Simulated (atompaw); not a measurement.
# Pseudopotential generation for H (Z = 1): PAW (atompaw), PBE, scalar-relativistic.

```
Element                 : hydrogen
Generator               : atompaw 4.2.0.5
Type                    : PAW
Functional              : PBE
Relativity              : scalar-relativistic
Frozen core             : none
Valence charge          : 1
Reference configuration : 1s1
Partial waves           : 1s (bound): rc 1.55 bohr; 1s channel at -0.1 Ry: rc 1.55 bohr
Local potential         : bessel scheme, radius 1.05 bohr
Core correction         : none
Augmentation charge     : sinc compensation charge, radius 1.50 bohr; PAW radius 1.55 bohr; waves and projectors: custom rrkj gramschmidtortho
```

Task: Does the generator finish with these settings?

Result: Yes, a potential is produced.

Task: Estimate the cutoffs (Ry, on a coarse ladder) from which the occupation-weighted sum of valence levels, in a spherical-Bessel basis at the reference potential, stays within 10 and 1 mRy of its value at 400 Ry.

Result: 10 Ry and 18 Ry.

Task: What does a ghost test show?

Result: No extra level below or beside the all-electron valence levels (s, p, d, f tested).

Task: Is the overlap operator S = 1 + Σ q|β⟩⟨β| positive definite (Bessel basis up to 400 Ry)?

Result: Yes: its lowest eigenvalue is 0.99 (s channel).

Time and hardware: the atompaw run behind this needed 0.16 s of wall time on one thread (processor not recorded).
